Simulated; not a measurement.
C₂H₃S (SMILES [CH-]1CS1), charge -1, singlet, at a GFN2-xTB geometry (a gas-phase anion, which may not be bound at this level); the program with R2SCAN/cc-pVDZ.

Input for the program:
Input:
```yaml
crystal:
  periodic: [false, false, false]
  atoms:
    - {symbol: C, position_ang: [-0.08006124, -0.81117984, -0.86736060]}
    - {symbol: S, position_ang: [-0.01910505, -0.02765062, 0.83476936]}
    - {symbol: C, position_ang: [-0.01840078, 0.66796604, -0.83271756]}
    - {symbol: H, position_ang: [0.96693948, -1.19518896, -1.04221518]}
    - {symbol: H, position_ang: [0.86871850, 1.27326695, -1.08423864]}
    - {symbol: H, position_ang: [-0.93920506, 1.22361479, -1.02938693]}
basis:
  gaussian:
    orbitals: cc-pVDZ
hamiltonian:
  xc: r2scan
total_charge: -1
```

What the program printed (banner, timings and long lists left out):

```
Functional definition: r2SCAN
785 factors; their error is unknown
mean field evaluation 1: about -12951.7133 eV, gradient 3.0e1 eV
mean field evaluation 2: about -12943.8424 eV, gradient 5.7e1 eV
mean field evaluation 4: about -12954.1691 eV, gradient 1.9e0 eV
mean field evaluation 8: about -12954.1795 eV, gradient 2.0e-2 eV
mean field evaluation 16: about -12954.1479 eV, gradient 2.7e-5 eV
mean field -12954.14792581 eV, -476.0561556368 hartree, gradient 2.7e-5 eV, S^2 0.000000; 0 other end points of the search recorded, 0 dependent functions left out
reference -12954.14793279 eV, -476.0561558933 hartree; 16, 16 occupied and 45, 45 virtual orbitals, 785 factors
Total energy: -12954.14793279 eV, -476.0561558933 hartree
```
